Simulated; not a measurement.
Fe(3-CNacac)3 (C₁₈H₁₈FeN₃O₆) was relaxed with PBE-D4 (def2-SVP) in these states: neutral doublet, neutral quartet. The geometries follow in no particular order.

Single mean-field runs in def2-SVP are fitted with def2-universal-jkfit.

A:

Cartesian coordinates in Å:
```
Fe 0.266 -0.252 0.049
O 2.138 -0.459 0.467
C 2.911 0.414 0.978
C 4.356 0.017 1.126
C 2.491 1.713 1.416
C 3.473 2.597 1.954
N 4.283 3.327 2.397
C 1.130 2.151 1.380
C 0.774 3.512 1.917
O 0.162 1.459 0.923
H 4.996 0.686 0.515
H 4.692 0.134 2.176
H 4.490 -1.028 0.795
H 1.372 4.297 1.412
H -0.303 3.700 1.767
H 1.020 3.577 2.997
O 0.300 -1.959 -0.801
C -0.397 -2.990 -0.509
C -0.445 -4.069 -1.562
C -1.084 -3.180 0.728
C -1.837 -4.378 0.899
N -2.465 -5.363 1.042
C -0.972 -2.273 1.848
C -1.645 -2.637 3.148
O -0.319 -1.193 1.800
H -0.029 -5.019 -1.168
H -1.495 -4.280 -1.848
H 0.129 -3.748 -2.449
H -1.271 -3.609 3.528
H -1.460 -1.843 3.893
H -2.737 -2.762 2.995
O 0.741 0.784 -1.676
C -0.028 1.515 -2.365
C 0.594 2.376 -3.438
C -1.456 1.559 -2.175
C -2.225 2.429 -3.002
N -2.857 3.152 -3.683
C -2.152 0.734 -1.237
C -3.658 0.779 -1.177
O -1.585 -0.071 -0.424
H 0.181 2.117 -4.435
H 0.352 3.445 -3.271
H 1.688 2.231 -3.437
H -4.101 0.592 -2.175
H -4.023 0.029 -0.453
H -3.995 1.789 -0.866
```

B:

```xyz
46

Fe   -0.0812   -0.1604    0.0054
O     0.3169   -0.6343   -1.7836
C     1.3422   -0.2498   -2.4307
C     1.3814   -0.6042   -3.8938
C     2.4448    0.4593   -1.8442
C     3.5300    0.8329   -2.6916
N     4.4221    1.1457   -3.3920
C     2.5639    0.7204   -0.4433
C     3.8267    1.3375    0.0981
O     1.6621    0.4455    0.4184
H     1.4823    0.3130   -4.5092
H     2.2647   -1.2349   -4.1228
H     0.4557   -1.1395   -4.1693
H     4.0427    2.2963   -0.4153
H     3.7194    1.5072    1.1838
H     4.6967    0.6763   -0.0924
O    -1.8923   -0.6541   -0.3443
C    -2.4196   -1.7993   -0.1749
C    -3.8818   -1.9121   -0.5207
C    -1.7194   -2.9505    0.3087
C    -2.4402   -4.1731    0.4487
N    -3.0349   -5.1820    0.5644
C    -0.3285   -2.9372    0.6505
C     0.3261   -4.2027    1.1408
O     0.4221   -1.9144    0.5696
H    -4.0282   -2.6501   -1.3356
H    -4.4607   -2.2853    0.3480
H    -4.2659   -0.9266   -0.8376
H     0.2003   -5.0191    0.4014
H     1.3992   -4.0192    1.3243
H    -0.1597   -4.5490    2.0759
O    -0.4628    1.5787   -0.6316
C    -0.6216    2.6090    0.1061
C    -0.7721    3.9211   -0.6180
C    -0.6833    2.5747    1.5347
C    -0.8518    3.8097    2.2289
N    -0.9853    4.8282    2.8026
C    -0.6850    1.3622    2.3038
C    -0.8956    1.4285    3.7936
O    -0.5415    0.2004    1.8054
H    -1.7752    4.3561   -0.4299
H    -0.0344    4.6602   -0.2456
H    -0.6344    3.7629   -1.7021
H    -1.8693    1.9027    4.0327
H    -0.8598    0.4096    4.2175
H    -0.1148    2.0594    4.2653
```

Question: Judge from the bond lengths which geometry belongs to which state (an estimate).

Answer: A is the neutral quartet (Fe1–O32 2.068 Å, Fe1–O25 2.073 Å, Fe1–O2 1.930 Å); B is the neutral doublet (Fe1–O32 1.891 Å, Fe1–O25 1.910 Å, Fe1–O2 1.893 Å).

Cost: of two timed runs behind this (PBE-D4/def2-SVP relaxation; inputs of 46 atoms), the shorter took 86 s of wall time and the longer 1.9 min, on one NVIDIA H100 GPU, with 2 threads of AMD EPYC 7R13. Launch command: `dft run in.yaml --threads 2 --pin off --events-out ev --progress --plain --max-ram 22528MiB --backend cuda --devices 0, --max-vram 18GiB`. The hosts and some GPUs were shared, and the program was a development build.
